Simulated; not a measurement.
Reaction (ligand exchange at a Zn–S bond): `C[S][ZnH]` + `O[SiH2]F` → `F[SiH2][O][ZnH]` + CH₃SH

Program: an electronic-structure code. Geometries: PBE0-D4/def2-TZVP. ΔE: electronic, gas phase. CBS: MP2 limit from def2 TZ/QZ plus the TZ coupled-cluster correction, frozen cores. This one scheme is used for every species. DFT in def2-TZVPP. Scalar relativity is left out up to krypton. One conformer a species, not always the lowest.

| level | ΔE (eV) |
| --- | --- |
| LDA (SPW92) | 0.11 |
| PBE-D4 | 0.12 |
| PBE0-D4 | 0.11 |
| CAM-B3LYP-D4 | -0.04 |
| PBE-QIDH | 0.05 |
| BLYP | 0.02 |
| MP2/def2-SVP | -0.21 |
| CCSD/def2-TZVPP | -0.06 |

(1) What does CCSD(T)/CBS give? (Estimate.)

Largest T1 diagnostic among the species: 0.015.

## Answers

(1) The calculation gave: +0.02 eV. The listed levels differ from it by 0.09, 0.10, 0.09, -0.06, 0.03, 0.00, -0.23, -0.08 eV.

Leaving LDA and LC-ωPBE aside and taking each functional with its dispersion term where it has one, the values spread over 0.15 eV, from CAM-B3LYP-D4 to PBE-D4. At CCSD(T), def2-SVP lies −0.25 eV from the extrapolated value and def2-TZVPP −0.06 eV.

Wall-clock times of runs on species here (6 to 7 atoms): CCSD(T)/def2-SVP single point (2 runs), 0.2 to 0.85 s each; PBE0-D4/def2-TZVP vibrational analysis (4 runs), 7.5 to 86 s each. They ran on 2 to 4 threads of various AMD EPYC, Arm Neoverse and Intel Xeon processors (where recorded). Some hosts were shared, so the times are rough. The program was a development build.
